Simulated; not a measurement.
CH$_{7}$AsSi (`C[SiH2][AsH2]`). Total charge 0; spin multiplicity 1.

Z-matrix (Å, degrees):
```
C
Si 1 1.872
H 1 1.092 2 110.8
H 1 1.093 2 110.6 3 119.9
H 1 1.092 2 110.8 3 -120.1
As 2 2.368 1 109.4 3 62.6
H 2 1.489 1 110.4 3 179.9
H 2 1.488 1 110.3 3 -60.8
H 6 1.523 2 92.2 1 -74.6
H 6 1.522 2 92.5 1 -167.0
```

Problem. What are the harmonic wavenumbers in cm⁻¹ at PBE0-D4/def2-TZVP (finite differences of forces, unscaled)? (An estimate is asked.)

Solution. The calculation gave: 116, 146, 160, 357, 427, 537, 569, 686, 700, 758, 881, 884, 945, 982, 1276, 1450, 1451, 2202, 2205, 2215, 2220, 3052, 3137, 3141.

Problem. Is this a minimum?

Solution. Yes, all 24 modes are real.

Problem. Give the ideal-gas thermochemistry at 298.15 K and 1 bar (rigid rotor, harmonic oscillator; point group C1, symmetry number 1).

Solution. Zero-point energy 182.4 kJ/mol; H(298) − E = 201.6 kJ/mol; entropy 332.1 J/(mol·K), of which translation 168.8, rotation 109.1, vibration 54.2; G(298) − E = 102.6 kJ/mol.

Problem. And at 400, 500, 600, 800 and 1000 K?

Solution. 
```json
{"T (K)": "400", "H − E (kJ/mol)": "212.7", "S (J/mol/K)": "363.9", "G − E (kJ/mol)": "67.1"}
{"T (K)": "500", "H − E (kJ/mol)": "225.3", "S (J/mol/K)": "392.0", "G − E (kJ/mol)": "29.3"}
{"T (K)": "600", "H − E (kJ/mol)": "239.3", "S (J/mol/K)": "417.5", "G − E (kJ/mol)": "-11.2"}
{"T (K)": "800", "H − E (kJ/mol)": "270.6", "S (J/mol/K)": "462.3", "G − E (kJ/mol)": "-99.3"}
{"T (K)": "1000", "H − E (kJ/mol)": "305.3", "S (J/mol/K)": "501.1", "G − E (kJ/mol)": "-195.7"}
```

Wall-clock times of runs on this molecule (10 atoms): PBE0-D4/def2-TZVP relaxation, 23 s; PBE0-D4/def2-TZVP vibrational analysis, 2.7 min. They ran on 2 threads of Arm Neoverse V2. The hosts were shared, and the program was a development build.
